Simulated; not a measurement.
Results of a calculation; reference values are marked as such.
No+, 101 electrons, occupied as [Rn] 5f14 6d1 (not the ground configuration). Code: a radial shooting solver on a logarithmic mesh with Libxc functionals. Model: scalar-relativistic Kohn-Sham, BP86, spin-polarised, spherical densities, point nucleus; open shells are filled with parallel spins first (spin-orbit coupling, left out, can overturn this in heavy ions).

X-ray form factor f0, the Fourier transform of the density (f0(0) = 101):

| sin(theta)/lambda (1/angstrom) | f0 (electrons) |
|---|---|
| 0.05 | 99.864 |
| 0.1 | 96.835 |
| 0.15 | 92.619 |
| 0.2 | 87.797 |
| 0.25 | 82.794 |
| 0.3 | 77.908 |
| 0.4 | 69.103 |
| 0.5 | 61.817 |
| 0.6 | 55.842 |
| 0.8 | 46.687 |
| 1 | 40.022 |
| 1.25 | 33.770 |
| 1.5 | 28.766 |
| 2 | 21.001 |

Run time: the calculation behind this took 0.42 s on one thread (processor not recorded).
